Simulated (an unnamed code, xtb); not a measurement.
One start relaxed at several levels (xtb for GFN2-xTB, else the unnamed code in def2-TZVP; the unnamed code runs restricted): C2H9FSi2 (intended: SMILES C[C@H](F)[SiH2][SiH3]), positions of C2 and Si4 exchanged.

```xyz
14

C     -1.1881     1.0638    -0.8990
C      1.1570    -0.2700    -0.1114
F      0.8488     2.2828    -0.8168
Si     0.1287     1.2967    -0.1682
Si     0.1363    -1.8189     1.1346
H     -1.7964     0.3007    -0.3690
H     -1.7667     2.0109    -0.9326
H     -0.9998     0.7257    -1.9404
H     -0.0770     1.6266     0.8719
H      1.3527    -0.7827    -1.4754
H      2.4656     0.0342     0.4860
H     -0.0804    -1.2877     2.4883
H      0.9780    -3.0224     1.2048
H     -1.1587    -2.1597     0.5274
```
Charge 0, spin multiplicity 1.

Bonds are judged by distance (1.2 times the sum of covalent radii, 1.32 for bridging hydrogen, 1.5 where pieces are held stiffly; atoms across a flat four-ring of two O, N, S or halogen bridges, and doubly bridged s-block atoms, are not joined).

```tsv
level	first stationary point	lowering from it (kcal/mol)	final structure	point group	C–Si bonds (Å)	F–Si bonds (Å)	C–H bonds (Å)	lowest mode (cm⁻¹)	rough cost (core-s, shared machine)
GFN2-xTB	minimum	0.0	C[Si@H](F)C[SiH3]	C1	1.891 to 1.899	1.625	1.085 to 1.091	38	-
PBE-D3(BJ)	minimum	0.0	C[Si@H](F)C[SiH3]	C1	…	…	…	38	400
```

Task: Estimate the withheld PBE-D3(BJ) entries.

Result: 
- PBE-D3(BJ), C–Si bonds (Å): 1.866 to 1.884
- PBE-D3(BJ), F–Si bonds (Å): 1.628
- PBE-D3(BJ), C–H bonds (Å): 1.099 to 1.103

GFN2-xTB: The intended structure (SMILES C[C@H](F)[SiH2][SiH3]) lies 44.4 kcal/mol higher at this level.
PBE-D3(BJ): The intended structure (SMILES C[C@H](F)[SiH2][SiH3]) lies 62.6 kcal/mol higher at this level.
